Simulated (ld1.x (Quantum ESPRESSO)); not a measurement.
**calcium (Ca) PAW: all-electron and pseudo phase curves**

```
Element                 : calcium
Generator               : ld1.x (Quantum ESPRESSO) 7.5
Type                    : PAW
Functional              : PBE
Relativity              : scalar-relativistic
Frozen core             : [Ne]
Valence charge          : 10
Reference configuration : 3s2 3p6 3d0 4s1.5 4p0 (charge +0.5)
Partial waves           : 3s (bound): rcut 1.50, rcutus 1.60 bohr; 4s (bound): rcut 1.50, rcutus 1.60 bohr; 3p (bound): rcut 1.75, rcutus 2.10 bohr; 4p (bound, empty): rcut 1.75, rcutus 2.10 bohr; 3d (bound, empty): rcut 1.80, rcutus 2.20 bohr; 3d channel at 2.05 Ry: rcut 1.80, rcutus 2.20 bohr
Local potential         : all-electron potential smoothed inside 1.20 bohr (lloc = -1)
Core correction         : Bessel-smoothed model core, default radius (core density twice the valence density)
Augmentation charge     : GAUSS, radius 1.55 bohr
```

The phase is arctan(r·u′/u) with u = r·R(r), unwrapped; energies in Ry, scanned from -6 to 5 Ry. A pole is an energy at which the radial function vanishes at the test radius. The pseudo phase is shifted by a multiple of π to meet the all-electron one at the reference energy, and phase errors are pseudo minus all-electron; the curves can meet again beyond the range given. Levels narrower than the energy grid can be missing from the lists of poles.

```
channel  radius (bohr)  reference energy (Ry)  poles, all-electron       poles, pseudo  unbroken range about the reference energy with phases within 0.05 rad  phase error 1 Ry above the reference energy (rad)
      s           2.39                  -0.46          -3.56, 4.17         -3.56, 3.79                                                              below 4.6                                             -0.006
      p           2.39                  -0.26                -2.04  -3.97, -2.05, 3.67                                                            -2.5 to 0.8                                             -0.045
      d           2.39                  -0.37                 0.28                0.28                                                        the whole range                                             -0.001
```

The ghost test of this file was not conclusive. Its overlap operator is not positive definite in a basis up to 400 Ry (lowest eigenvalue p -0.73), so the file is unfit for use: the generalised eigenproblem breaks down once the basis is large enough, and its test numbers describe a broken file.

Phases in the d channel:

```
E (Ry)  all-electron  pseudo
 -6.00         1.396   1.396
 -5.74         1.392   1.391
 -5.48         1.388   1.387
 -5.22         1.383   1.382
 -4.96         1.378   1.377
 -4.70         1.372   1.371
 -4.44         1.365   1.365
 -4.18         1.359   1.358
 -3.92         1.351   1.350
 -3.66         1.342   1.341
 -3.40         1.332   1.331
 -3.14         1.321   1.320
 -2.88         1.308   1.307
 -2.62         1.292   1.291
 -2.36         1.273   1.272
 -2.10         1.249   1.248
 -1.84         1.218   1.217
 -1.58         1.175   1.173
 -1.32         1.110   1.109
 -1.06         0.999   0.997
 -0.80         0.760   0.758
 -0.54         0.081   0.080
 -0.28        -0.957  -0.957
 -0.02        -1.380  -1.381
  0.24        -1.553  -1.554
  0.50        -1.652  -1.653
  0.76        -1.725  -1.726
  1.02        -1.790  -1.791
  1.28        -1.856  -1.857
  1.54        -1.934  -1.935
  1.80        -2.036  -2.036
  2.06        -2.186  -2.186
  2.32        -2.433  -2.434
  2.58        -2.851  -2.860
  2.84        -3.418  -3.441
  3.10        -3.880  -3.907
  3.36        -4.153  -4.180
  3.62        -4.314  -4.340
  3.88        -4.417  -4.443
  4.14        -4.487  -4.514
  4.40        -4.539  -4.567
  4.66        -4.579  -4.610
  4.92        -4.612  -4.645
```

Run time: the calculation behind this needed 3.3 s on one thread (processor not recorded).
